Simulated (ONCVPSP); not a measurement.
Pseudopotential generation for Am (Z = 95): ONCV, PBE, fully relativistic.

| Property | Result |
| --- | --- |
| Element | americium (Am) |
| Generator | ONCVPSP 4.0.1 |
| Type | optimised norm-conserving Vanderbilt (ONCV) |
| Functional | PBE |
| Relativity | fully relativistic |
| Frozen core | [Xe] 4f14 5d10 5f7 |
| Valence charge | 10 |
| Reference configuration | 6s2 6p6 7s2 |
| Partial waves | 6s+7s: rc 2.30 bohr, ncon 4, nbas 7, qcut 4.6 1/bohr, 2 projectors; 6p: rc 1.65 bohr, ncon 4, nbas 7, qcut 4.5 1/bohr, 2 projectors, debl 3.7 Ha; d scattering state at 0.3 Ha: rc 1.85 bohr, ncon 3, nbas 6, qcut 4.3 1/bohr, 2 projectors, debl 2.5 Ha |
| Local potential | polynomial inside 1.35 bohr (lpopt 2, dvloc0 2 Ha) |
| Core correction | none |

Open shells are filled in proportion to 2j + 1.

In the d channel the program set the typed energies aside and used 0.050, 2.550 Ha (j = l + 1/2; the other j can differ).

All-electron outer shells of the reference configuration (PBE, scalar-relativistic, ld1.x):

```tsv
shell	level (eV)	outermost node (bohr)	outermost maximum (bohr)
6p	-22.86	0.83	1.52
7s	-3.88	1.66	3.43
5f	-2.53	0.41	0.96
```

Results:

| Item | Value |
| --- | --- |
| Cutoffs needed | 47 Ha and 56 Ha (the cutoffs (Ha) at which the residual kinetic energy of the hardest occupied pseudo-wave falls to 1 and 0.1 mHa per electron) |
| Ghost test | no bound ghost flagged; GHOST(+) flagged for s at 113.2 eV, p3/2 at 210.9 eV |
| Largest excitation error | -69 meV (all-electron minus pseudo) for 6s2 6p6 7s0, out of 4 test configurations |

Generation and tests took about 8.9 s on one core of a shared server CPU.
